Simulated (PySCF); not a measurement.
# Frontier orbitals and the lowest excitations

Compound: Ni(PH3)3(CO), CH9NiOP3 (singlet state).
Cartesian coordinates in Å at the PBE0-D3(BJ)/def2-SVP level; atoms count from 1:
```xyz
15
CH9NiOP3 angstrom
Ni    -0.2688   -0.4122   -0.1639
P     -0.1839   -0.3330    1.9796
H      0.4829    0.7123    2.6929
H      0.4213   -1.3818    2.7366
H     -1.3617   -0.2772    2.7854
P      1.7667   -0.3710   -0.8346
H      2.6535   -1.4581   -0.5682
H      2.7076    0.6325   -0.4431
H      2.0964   -0.2915   -2.2222
P     -1.1582    1.4310   -0.8104
H     -2.5178    1.7520   -0.5145
H     -1.2609    1.7636   -2.1952
H     -0.6602    2.7157   -0.4275
C     -1.1069   -1.8156   -0.7752
O     -1.6427   -2.7428   -1.1957
```

The calculation used PySCF, TDDFT wB97X-D/def2-SVPD, vertical, gas phase, core orbitals frozen in the response.

Frontier orbitals with the atoms that hold most of them (Löwdin shares over 4%, at most four atoms):

```csv
orbital,ε (eV),atoms
HOMO-3,-9.13,Ni1 83%
HOMO-2,-7.92,"Ni1 66%, C14 7%, P2 6%, P10 6%"
HOMO-1,-7.79,"Ni1 57%, P10 9%, P2 8%, C14 7%"
HOMO,-7.76,"Ni1 57%, P6 10%, C14 7%, P2 6%"
LUMO,1.63,"Ni1 27%, P2 11%, H4 8%, P10 8%"
LUMO+1,1.64,"Ni1 23%, C14 17%, O15 14%, P10 7%"
LUMO+2,1.65,"Ni1 25%, C14 12%, P6 11%, O15 10%"
```

Question: How does S1 compare with the orbital gap of 9.39 eV?

Answer: S1 is at 4.17 eV (f = 0.0000), 5.23 eV below the gap, made of HOMO→LUMO+1/LUMO+2 (≥29%), HOMO-1→LUMO+1/LUMO+2 (≥18%), HOMO-1→LUMO (9%). 

Next come S2 at 4.44 eV (f 0.030), HOMO-1→LUMO+1/LUMO+2 (≥16%), HOMO→LUMO+1/LUMO+2 (≥14%), HOMO-2→LUMO+1/LUMO+2 (≥13%); S3 at 4.45 eV (f 0.0017), HOMO-2→LUMO+1/LUMO+2 (≥27%), HOMO→LUMO+1/LUMO+2 (≥19%), HOMO-1→LUMO+1/LUMO+2 (≥12%); S4 at 4.47 eV (f 0.032), HOMO-2→LUMO+1/LUMO+2 (≥26%), HOMO→LUMO+1/LUMO+2 (≥10%); S5 at 4.49 eV (f 0.0008), HOMO-2→LUMO+1/LUMO+2 (≥48%), HOMO-2→LUMO (9%).

Orbitals of the list HOMO-3 to LUMO+2 that lie within 0.01 eV of each other are written together with a slash and their weights summed (≥ marks a lower bound); for degenerate orbitals outside that list single weights are arbitrary.

Löwdin shares depend on the basis, the more so with diffuse functions.

The run took 77 s of wall time (with the writing of density and orbital grids) on Arm Neoverse V2, one thread, shared host with 192 logical CPUs at a one-minute load of 63, and the process peaked at 1.1 GiB of memory.
